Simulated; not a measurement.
Question: Coulomb parameter of the 5f shell of the americium ion Am3+ in the model configuration [Rn] 5f5 6d1, as a second difference U = [E(n + 0.5) + E(n - 0.5) - 2 E(n)] / (0.5)^2 with all orbitals relaxed. "Bare": the charge of the atom changes with n. "Screened": the 6d shell takes up the change at fixed total charge, which measures U(5f,5f) + U(6d,6d) - 2 U(5f,6d). All-electron calculation, scalar-relativistic Kohn-Sham, r2SCAN, spin-unpolarised, spherical densities, finite nucleus; meta-GGA in the generalised Kohn-Sham scheme; Fermi nuclear charge, rms radius 5.9048 fm. Program: a radial shooting solver on a logarithmic mesh with Libxc functionals. Estimate both.

Answer: U(bare) = 14.731 eV, U(screened by 6d) = 2.536 eV, against the Slater integral F0(5f,5f) = 20.620 eV with frozen orbitals.

Time and hardware: 5 timed runs behind this took 0.22 s of wall time each, on one thread (processor not recorded).
